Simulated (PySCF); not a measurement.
Compound: C₄H₈BrGa.
Z-matrix (Å and degrees, PBE0-D3(BJ)/def2-SVP geometry), rows numbered from 1:
```
Br
Ga  1  2.2920
C   2  1.9744  1  131.11
C   3  1.5360  2   99.40  1  -166.80
C   4  1.5437  3  111.84  2   -36.18
C   5  1.5363  4  111.98  3    52.43
H   3  1.0988  2  115.88  1   -44.33
H   3  1.1045  2  108.92  1    76.59
H   4  1.1052  3  109.18  2    83.71
H   4  1.1029  3  111.70  2  -159.40
H   5  1.1030  4  109.60  3   176.93
H   5  1.1053  4  108.32  3   -67.94
H   6  1.1042  2  109.12  1    74.89
H   6  1.0991  2  115.70  1   -46.00
```

The closed-shell ground state was solved at several levels (PySCF, density fitting, gas phase). Relativistic effects, spin–orbit coupling among them, are left out although an element past zinc is present.

```json
{"level": "PBE0/pcSseg-1", "basis functions": "190", "HOMO (eV)": "-7.09", "LUMO (eV)": "-1.05", "gap (eV)": "6.04", "dipole (D)": "2.08"}
{"level": "PBE/pcSseg-1", "basis functions": "190", "HOMO (eV)": "-5.91", "LUMO (eV)": "-1.82", "gap (eV)": "4.09", "dipole (D)": "2.05"}
{"level": "PBE0/def2-SVPD", "basis functions": "223", "HOMO (eV)": "-7.08", "LUMO (eV)": "-1.06", "gap (eV)": "6.02", "dipole (D)": "2.26"}
```

(1) Estimate the row for B3LYP/pcJ-1 (pcSseg-1 on Br, pcSseg-1 on Ga), a basis of 270 functions; the other rows only guide the guess.

(2) Over all these levels, which gives the widest orbital gap and which the narrowest?

(3) How far do the dipole and the HOMO energy spread over the levels?

Answers

(1) HOMO -6.82 eV, LUMO -1.26 eV, gap 5.56 eV, dipole 2.02 D.

(2) PBE0/pcSseg-1 (global hybrid, 25 % exact exchange) has the widest, 6.04 eV, and PBE/pcSseg-1 (GGA) the narrowest, 4.09 eV. The two share the basis. From the narrowest to the widest the HOMO moves by -1.18 eV and the LUMO by +0.77 eV.

(3) The dipole runs from 2.02 to 2.26 D (mean 2.10 D) and the HOMO from -7.09 to -5.91 eV.

One conformer stands for the species.

Time and hardware: 4 timed runs behind this (inputs of 14 atoms) took 26 to 75 s of wall time each, on one thread (processor not recorded). Of these: PBE0/pcSseg-1 NMR shielding, 26 s; PBE/pcSseg-1 NMR shielding, 32 s; TDDFT PBE0/def2-SVPD, 73 s. This isn't a like-for-like benchmark.
